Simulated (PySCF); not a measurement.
AgCl, triplet, at a GFN2-xTB geometry (such geometries of metal compounds can be far from the true shape) (an excited state: the ground state of AgCl is a closed-shell singlet) (core potentials on Ag).

Input for PySCF:
```python
from pyscf import gto, scf

mol = gto.Mole()
mol.atom = '''
    Ag   -0.00000000   -0.00000000   -0.65923567
    Cl    0.00000000    0.00000000    1.82259273
'''
mol.basis = 'def2-svp'
mol.ecp = {'Ag': 'def2-svp'}
mol.spin = 2
mol.verbose = 4
mol.build()

mf = scf.UHF(mol)
mf = mf.density_fit(auxbasis='def2-universal-jkfit')
mf.kernel()
```

Question: What does this run give for the HOMO energy, number of basis functions, dipole moment, <S^2>, nuclear repulsion energy, Mulliken (on the basis functions themselves) charges in atom order?

Answer: 
The HOMO energy is -5.69 eV and the number of basis functions comes out as 49. The dipole moment is 3.15 D. The <S^2> comes out as 2.009. The nuclear repulsion energy comes out as 68.8703 Eh. The Mulliken (on the basis functions themselves) charges in atom order is Ag1 -0.09, Cl2 0.09.

These values belong to the state on which the SCF converged, which isn't shown to be the lowest.
